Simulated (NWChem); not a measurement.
Molecule: C4H4O2; SMILES C#CC1OCO1

```xyz
10

C      0.2986    -2.5338     0.0000
C     -0.0798    -1.3847     0.0000
C     -0.5889    -0.0115     0.0000
O     -0.0652     0.8138     1.0246
C      0.4548     1.6332     0.0000
O     -0.0652     0.8138    -1.0246
H      0.6458    -3.5514     0.0000
H     -1.6981    -0.0290     0.0000
H      0.0269     2.6549     0.0000
H      1.5612     1.6848     0.0000
```
Atoms are numbered in this order, from 1.

All runs: NWChem. Geometry: optimised at PBE0/def2-SVP.

Q: Estimate the computed values for BLYP/def2-TZVP. Quantities: highest occupied level (eV); orbital gap (eV); dipole (D).

A: 
```
Item                         Result
---------------------------  ------
highest occupied level (eV)   -6.04
orbital gap (eV)               4.76
dipole (D)                     0.20
```
